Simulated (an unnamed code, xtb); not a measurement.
## Relative energy of two isomers of C3H4BrNOSi

Structure a: `[SiH3]c1cnc(Br)o1`, a singlet. Structure b: `[SiH3]c1coc(Br)n1`, a singlet. Both are isolated molecules in the gas phase, relaxed with PBE-D3(BJ)/def2-SVP.

a (Å):

```tsv
atom	x (Å)	y (Å)	z (Å)
C	-0.0017	-0.0558	0.2935
C	-0.0498	-1.4323	0.3923
C	1.7002	-0.9761	-0.6993
Br	3.2886	-0.9846	-1.6690
N	1.0400	-2.0024	-0.2443
O	1.1530	0.2358	-0.4264
Si	-1.0993	1.3408	0.8935
H	-2.2410	0.6885	1.6177
H	-1.6140	2.1484	-0.2642
H	-0.3461	2.2477	1.8251
H	-0.8114	-2.0469	0.8884
```

b (Å):

```xyz
11

C     0.0200   -0.0098    0.2931
C     0.9861   -0.8250    0.8382
C     1.0675   -0.9588   -1.3084
Br    1.7293   -1.5765   -2.9352
N     0.0986   -0.1190   -1.1057
O     1.6667   -1.4409   -0.1817
Si   -1.2381    1.0983    1.1423
H    -2.6334    0.6764    0.7802
H    -1.0340    2.5289    0.7330
H    -1.0399    0.9653    2.6272
H     1.3070   -1.0712    1.8552
```

Which of the two would you expect CCSD(T)/def2-SVP + ΔMP2/def2-TZVPP electronic energies to favour?

Too close to call at this level: CCSD(T)/def2-SVP + ΔMP2/def2-TZVPP gives E(b) − E(a) = +3.56 kJ/mol.

How the difference moves with the method:

```tsv
level	geometry	E(b) − E(a) (kJ/mol)	departure from the last row (kJ/mol)	job, with rough time for the two
GFN2-xTB	GFN2-xTB	+8.05	+4.49	optimisation
HF/STO-3G	GFN2-xTB	+5.24	+1.68	single point, 1.4 s
r2SCAN-D4/def2-SVP	GFN2-xTB	+4.88	+1.32	single point, 3.4 s
PBE-D3(BJ)/def2-SVP	PBE-D3(BJ)/def2-SVP	+4.33	+0.77	optimisation, 20 s
HF/def2-SVP	PBE-D3(BJ)/def2-SVP	+3.38	−0.18	part of the CCSD(T) run
MP2/def2-SVP	PBE-D3(BJ)/def2-SVP	+2.30	−1.26	part of the CCSD(T) run
CCSD(T)/def2-SVP	PBE-D3(BJ)/def2-SVP	+2.56	−1.00	single point
CCSD(T)/def2-SVP + ΔMP2/def2-TZVPP	PBE-D3(BJ)/def2-SVP	+3.56		single point, 54 s
```

As drawn, both hold the same kinds of bond in the same numbers.

The largest departure from CCSD(T)/def2-SVP + ΔMP2/def2-TZVPP is that of GFN2-xTB, 4.49 kJ/mol. The last row adds to CCSD(T) the change of the MP2 difference between the two basis sets, here +1.00 kJ/mol.

With thermal terms from frequencies at re-optimised GFN2-xTB minima (ideal gas, soft modes damped towards free rotors, one conformer each, 298.15 K, 1 atm): on the last row, ΔE + ΔZPE = +2.96, ΔH = +3.01, ΔG = +3.11 kJ/mol.

The correlated steps freeze 19 core orbitals; the filled d shell of Br is correlated, in a basis made for valence electrons. Codes used: unnamed code, xtb 6.7.1; the last row on 2 threads of Intel(R) Xeon(R) 6975P-C (Granite Rapids) on a shared host.
